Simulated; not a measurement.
Correlation energies of `CC(O)(F)[SiH2]F` by basis set

Cartesian coordinates in Å:
```
C -0.706 -1.181 -0.196
C -0.321 0.275 -0.270
O 0.037 0.674 -1.539
F -1.449 1.020 0.140
Si 1.060 0.824 0.927
F 2.351 -0.086 0.663
H -1.534 -1.376 -0.886
H -1.034 -1.448 0.810
H 0.143 -1.807 -0.472
H -0.567 0.280 -2.180
H 0.611 0.586 2.319
H 1.409 2.240 0.684
```

Total charge 0; spin multiplicity 1. Geometry: relaxed with PBE0-D4/def2-TZVP. It is one conformer, not always the lowest. Frozen core, restricted reference, the Gaussian-basis code of the program. CBS rows extrapolate triple and quadruple zeta; past MP2 they add the triple-zeta difference.

```tsv
basis	HF (Eh)	MP2 corr.
def2-TZVPP	-642.13122	-1.20090
def2-QZVPP	-642.15671	-1.30132
```

(1) Estimate the CCSD correlation energy and the (T) correction in each basis where they were run (hartree).

Answers

(1) 
```json
{"basis": "def2-TZVPP", "CCSD corr.": "-1.23612", "(T)": "-0.04215"}
{"basis": "CBS(def2)", "CCSD corr.": "-1.41092", "(T)": "as TZ"}
```

Wall-clock times of runs on this molecule (12 atoms): PBE0-D4/def2-TZVPP single point, 3.1 s; PBE0-D4/def2-TZVP relaxation, 33 s; MP2/def2-QZVPP single point, 35 s. They ran on 4 threads of Arm Neoverse V2. The hosts were shared with other jobs. The program was a development build.
